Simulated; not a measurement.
Results of a calculation; reference values are marked as such.
The astatine ion At2+, configuration [Hg] 6p3.

Level of theory: Dirac Kohn-Sham, XLYP, spin-unpolarised, spherical densities, point nucleus; open shells are shared between the two j in proportion to 2j + 1 (a radial shooting solver on a logarithmic mesh with Libxc functionals).

Energy parts (Ry):
part                        energy
total                  -45857.7602
kinetic                 54170.1194
electron-nucleus      -116592.7625
Hartree                 17399.7860
exchange-correlation     -834.9031

Orbitals (lengths in bohr, moments of r in powers of bohr; r(90%) holds 90 % of the orbital's charge):
orbital  occ.  eigenvalue (Ry)  r(90%)      <r^2>
1s1/2       2        -7040.564  0.0281  0.0003248
2s1/2       2        -1276.279  0.1000   0.004849
2p1/2       2        -1227.189  0.0872   0.003394
2p3/2       4        -1035.965  0.0995   0.004570
3s1/2       2        -312.3798   0.244    0.03139
3p1/2       2        -290.1991   0.235    0.02843
3p3/2       4        -247.0908   0.259    0.03470
3d3/2       4        -211.0832   0.233    0.02632
3d5/2       6        -202.0220   0.239    0.02801
4s1/2       2        -74.61277   0.520     0.1489
4p1/2       2        -64.89093   0.527     0.1503
4p3/2       4        -54.12370   0.577     0.1803
4d3/2       4        -38.39730   0.595     0.1847
4d5/2       6        -36.39059   0.611     0.1948
4f5/2       6        -15.89647   0.653     0.2044
4f7/2       8        -15.41906   0.662     0.2102
5s1/2       2        -15.05125    1.12     0.6967
5p1/2       2        -11.57904    1.20     0.7834
5p3/2       4         -9.38114    1.32     0.9527
5d3/2       4         -4.45144    1.63      1.383
5d5/2       6         -4.16176    1.68      1.477
6s1/2       2         -2.71958    2.71      3.990
6p1/2       1         -1.89086    3.18      5.390
6p3/2       2         -1.61419    3.55      6.715
7s1/2       0         -0.83967    6.12      21.06

The highest occupied level is 6p3/2 at -21.962 eV. For comparison, the ionisation energy in NIST's Atomic Spectra Database is 26.58 eV (semi-empirical). In exact Kohn-Sham theory the highest level is minus the ionisation energy, but local and semilocal functionals leave it too shallow, through self-interaction and a potential that decays too fast; potentials with the right tail come closer. Summed over all electrons, <r^2> = 54.67 bohr^2, which gives a Langevin (diamagnetic) susceptibility term of -43.3 x 10^-6 cm^3/mol.

Beside tabulated values, note that spin-unpolarised runs miss the spin-polarisation part of the exchange energy of open shells.

Timing: the calculation behind this needed 0.24 s of wall time on one thread (processor not recorded).
